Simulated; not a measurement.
Polarisability of the potassium ion K7+, [Ne] 3s2, at imaginary frequency. All-electron calculation, non-relativistic Kohn-Sham, LB94 model potential, spin-polarised, spherical densities, point nucleus. Program: a radial shooting solver on a logarithmic mesh with Libxc functionals. Response by self-consistent Sternheimer equations with the Hartree and adiabatic LDA kernel.

| w (hartree) | alpha1(iw) (bohr^3) | alpha2(iw) (bohr^5) |
|---|---|---|
| 0.00266 | 1.459 | 1.022 |
| 0.0143 | 1.459 | 1.022 |
| 0.0360 | 1.457 | 1.022 |
| 0.0697 | 1.450 | 1.021 |
| 0.118 | 1.434 | 1.018 |
| 0.186 | 1.398 | 1.012 |
| 0.280 | 1.327 | 0.9985 |
| 0.413 | 1.200 | 0.9720 |
| 0.605 | 1.000 | 0.9209 |
| 0.892 | 0.7392 | 0.8273 |
| 1.35 | 0.4701 | 0.6734 |
| 2.12 | 0.2575 | 0.4648 |
| 3.59 | 0.1250 | 0.2518 |
| 6.94 | 0.05483 | 0.09558 |
| 17.5 | 0.01793 | 0.01999 |

Static values: alpha1 = 1.460 bohr^3 (0.2163 angstrom^3; uncoupled 2.423), alpha2 = 1.022 bohr^5, alpha3 = 1.149 bohr^7. C6 = 1.493, C8 = 7.152, triple-dipole C9 = 1.581 atomic units. One-pole (London) frequency 4 C6 / (3 alpha1^2) = 0.935 hartree, against 5.712 for minus the highest occupied eigenvalue.

Cost: the run behind this took 0.29 s on one thread (processor not recorded).
